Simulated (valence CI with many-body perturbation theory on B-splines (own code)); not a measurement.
# Energy levels of Lr72+

Computed by configuration interaction combined with many-body perturbation theory (CI+MBPT): three valence electrons over a frozen Dirac-Fock core [Ar] 3d10, a basis of 11 s, 11 p, 9 d, 7 f, 5 g, 2 h, 1 i functions for each j, with the one-electron correlation potential Σ1, the two-electron term Σ2, the three-electron term Σ3, Breit, model QED; selected CI, second order for the rest (own B-spline code, finite nucleus).

No measured spectrum was set against this ion. As an estimate, large intervals hold to a few tenths of a per cent, small ones and those within an open d or f shell to about a per cent.

Levels 1 to 45 of 71, with energies above the lowest level, (4s^2 4p1/2) J=1/2. "Leading %" is the weight of the configuration and term that name the level; weights of strongly mixed levels are sums over their largest components and can fall short. In the jj column 3d3/2^4 stands for four electrons in 3d with j = 3/2. Lifetimes count E1, E2, E3, M1 and M2 decay at the calculated energies, and are blank where another channel may lead or the interval is too uncertain; long ones can be off by a factor of two.

| No. | Configuration | Term | J | E (eV) | Leading % | g | Lifetime | Leading jj |
| --- | --- | --- | --- | --- | --- | --- | --- | --- |
| 1 | 4s2.4p | 2P° | 1/2 | 0.0 | 100 | 0.648 |  | 4s^2 4p1/2 (100 %) |
| 2 | 4s.4p2 | 4P | 1/2 | 182.9 | 48 | 2.041 | 9.93 ps | 4s 4p1/2^2 (100 %) |
| 3 | 4s2.4p | 2P° | 3/2 | 591.7 | 100 | 1.322 | 371 ps | 4s^2 4p3/2 (100 %) |
| 4 | 4s.4p2 | 4P | 3/2 | 751.2 | 88 | 1.618 | 7.20 ps | 4s 4p1/2 4p3/2 (100 %) |
| 5 | 4s.4p2 | 2D | 5/2 | 765.5 | 64 | 1.327 | 23.1 ps | 4s 4p1/2 4p3/2 (99 %) |
| 6 | 4s.4p2 | 2D | 3/2 | 783.5 | 55 | 1.012 | 127 fs | 4s 4p1/2 4p3/2 (95 %) |
| 7 | 4s.4p2 | 2P | 1/2 | 786.4 | 68 | 1.298 | 72.4 fs | 4s 4p1/2 4p3/2 (100 %) |
| 8 | 4s2.4d | 2D | 3/2 | 863.6 | 95 | 0.799 | 54.7 fs | 4s^2 4d3/2 (95 %) |
| 9 | 4p3 | 2P° | 3/2 | 965.3 | 46 | 1.308 | 181 fs | 4p1/2^2 4p3/2 (94 %) |
| 10 | 4s2.4d | 2D | 5/2 | 974.9 | 99 | 1.191 | 669 fs | 4s^2 4d5/2 (99 %) |
| 11 | 4s.4p.4d | 4F° | 3/2 | 1009.1 | 76 | 0.513 | 1.71 ps | 4s 4p1/2 4d3/2 (98 %) |
| 12 | 4s.4p.4d | 4F° | 5/2 | 1023.0 | 39 | 1.011 | 8.98 ps | 4s 4p1/2 4d3/2 (99 %) |
| 13 | 4s.4p.4d | 4D° | 1/2 | 1043.8 | 53 | 0.421 | 59.3 fs | 4s 4p1/2 4d3/2 (100 %) |
| 14 | 4s.4p.4d | 2P° | 3/2 | 1048.2 | 32 | 1.239 | 48.5 fs | 4s 4p1/2 4d3/2 (96 %) |
| 15 | 4s.4p.4d | 4P° | 5/2 | 1136.1 | 39 | 1.355 | 693 fs | 4s 4p1/2 4d5/2 (100 %) |
| 16 | 4s.4p.4d | 2F° | 7/2 | 1147.5 | 40 | 1.230 | 806 fs | 4s 4p1/2 4d5/2 (99 %) |
| 17 | 4s.4p.4d | 2F° | 5/2 | 1156.7 | 51 | 1.032 | 730 fs | 4s 4p1/2 4d5/2 (99 %) |
| 18 | 4s.4p.4d | 2P° | 3/2 | 1159.1 | 39 | 1.117 | 460 fs | 4s 4p1/2 4d5/2 (97 %) |
| 19 | 4p2.4d | 2D | 3/2 | 1218.2 | 43 | 0.782 | 2.88 ps | 4p1/2^2 4d3/2 (99 %) |
| 20 | 4s2.4f | 2F° | 5/2 | 1248.5 | 99 | 0.847 | 1.06 ps | 4s^2 4f5/2 (99 %) |
| 21 | 4s2.4f | 2F° | 7/2 | 1285.4 | 98 | 1.134 | 1.69 ps | 4s^2 4f7/2 (98 %) |
| 22 | 4p2.4d | 2D | 5/2 | 1343.0 | 35 | 1.189 | 702 fs | 4p1/2^2 4d5/2 (96 %) |
| 23 | 4s.4p2 | 4P | 5/2 | 1350.2 | 63 | 1.442 | 292 fs | 4s 4p3/2^2 (98 %) |
| 24 | 4s.4p2 | 2S | 1/2 | 1377.3 | 67 | 1.957 | 101 fs | 4s 4p3/2^2 (100 %) |
| 25 | 4s.4p2 | 2P | 3/2 | 1381.7 | 58 | 1.186 | 49.6 fs | 4s 4p3/2^2 (98 %) |
| 26 | 4s.4p.4f | 4G | 5/2 | 1408.1 | 67 | 0.698 | 889 fs | 4s 4p1/2 4f5/2 (99 %) |
| 27 | 4s.4p.4f | 4G | 7/2 | 1419.9 | 38 | 0.991 | 985 fs | 4s 4p1/2 4f5/2 (98 %) |
| 28 | 4s.4p.4f | 2D | 5/2 | 1427.5 | 30 | 1.062 | 937 fs | 4s 4p1/2 4f5/2 (98 %) |
| 29 | 4s.4p.4f | 4F | 3/2 | 1428.3 | 47 | 0.652 | 679 fs | 4s 4p1/2 4f5/2 (98 %) |
| 30 | 4s.4p.4f | 4D | 7/2 | 1447.6 | 38 | 1.220 | 1.83 ps | 4s 4p1/2 4f7/2 (99 %) |
| 31 | 4s.4p.4f | 2G | 9/2 | 1459.6 | 41 | 1.178 | 1.99 ps | 4s 4p1/2 4f7/2 (100 %) |
| 32 | 4s.4p.4f | 2G | 7/2 | 1463.5 | 44 | 1.052 | 1.68 ps | 4s 4p1/2 4f7/2 (99 %) |
| 33 | 4s.4p.4f | 2D | 5/2 | 1466.0 | 42 | 1.065 | 1.32 ps | 4s 4p1/2 4f7/2 (96 %) |
| 34 | 4p3 | 4S° | 3/2 | 1549.8 | 54 | 1.447 | 54.6 fs | 4p1/2 4p3/2^2 (98 %) |
| 35 | 4p3 | 2D° | 5/2 | 1551.5 | 91 | 1.180 | 80.4 fs | 4p1/2 4p3/2^2 (91 %) |
| 36 | 4p3 | 2P° | 1/2 | 1564.8 | 94 | 0.655 | 67.7 fs | 4p1/2 4p3/2^2 (94 %) |
| 37 | 4p2.4f | 2F° | 5/2 | 1614.2 | 22 | 0.966 | 181 fs | 4p1/2^2 4f5/2 (67 %) |
| 38 | 4s.4p.4d | 4D° | 3/2 | 1614.6 | 45 | 1.271 | 72.8 fs | 4s 4p3/2 4d3/2 (100 %) |
| 39 | 4s.4p.4d | 4P° | 1/2 | 1615.0 | 83 | 2.206 | 81.9 fs | 4s 4p3/2 4d3/2 (99 %) |
| 40 | 4s.4p.4d | 4D° | 5/2 | 1616.4 | 29 | 1.101 | 83.6 fs | 4s 4p3/2 4d3/2 (63 %) |
| 41 | 4s.4p.4d | 2F° | 7/2 | 1621.9 | 44 | 1.210 | 81.0 fs | 4s 4p3/2 4d3/2 (98 %) |
| 42 | 4s.4p.4d | 2D° | 3/2 | 1641.3 | 59 | 0.980 | 38.6 fs | 4s 4p3/2 4d3/2 (96 %) |
| 43 | 4s.4p.4d | 2F° | 5/2 | 1648.1 | 64 | 0.954 | 33.9 fs | 4s 4p3/2 4d3/2 (97 %) |
| 44 | 4s.4p.4d | 2P° | 1/2 | 1650.3 | 69 | 0.582 | 33.4 fs | 4s 4p3/2 4d3/2 (95 %) |
| 45 | 4p2.4f | 2F° | 7/2 | 1654.2 | 37 | 1.133 | 1.33 ps | 4p1/2^2 4f7/2 (99 %) |

Where two levels of one J and parity lie close, their mixing, g and order are uncertain.

The ionisation energy to 4s2 1S_0 of the next ion comes out as 6027.5 eV (NIST: 6030 ± 70 eV (theoretical)). All 71 levels together are meant to be complete up to 1959.3 eV.

Timing: the run behind this needed 1.9 min of wall time on one thread of Arm Neoverse V1. The host was shared with other jobs.
